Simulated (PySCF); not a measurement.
## Ionisation energy of Lr⁵⁹⁺ by level of theory

Lr⁵⁹⁺ [Kr] 4d8 (3F) → Lr⁶⁰⁺ [Kr] 4d7 (4F), as a difference of total energies. All numbers are calculated (PySCF 2.14, the spin-free X2C one-electron Hamiltonian (Gaussian nucleus), in an uncontracted even-tempered set (18 s from 9.2 bohr⁻², ratio 2.5; 14 p from 12 bohr⁻², ratio 2.5; 8 d from 12 bohr⁻², ratio 2.5; 4 f from 55 bohr⁻², ratio 2.7; 3 g from 82 bohr⁻², ratio 2.7)). Correlated levels: outer shells: [Ar] 3d10 frozen; virtual orbitals above 40 to 60 times the deepest correlated orbital energy dropped. The calculations carry no spin-orbit coupling.

```json
{"method": "UHF", "ionisation energy (eV)": "3946.6"}
{"method": "LDA", "ionisation energy (eV)": "3948.5"}
{"method": "PBE", "ionisation energy (eV)": "3948.6"}
{"method": "PBE0", "ionisation energy (eV)": "3948.7"}
{"method": "r2SCAN", "ionisation energy (eV)": "3949.2"}
{"method": "MP2 (outer shells)", "ionisation energy (eV)": "3947.0"}
{"method": "SCS-MP2 (outer shells)", "ionisation energy (eV)": "3947.0"}
```

Spin-orbit coupling is strong in these open shells (close to jj coupling). The scalar numbers leave it out and a first-order estimate fails, so it can dominate the gap to the real levels.

Breit and QED terms and the two-electron picture change are absent.

For comparison: 3906 ± 7 eV (theoretical estimate listed by NIST; NIST Atomic Spectra Database, ionization energies).
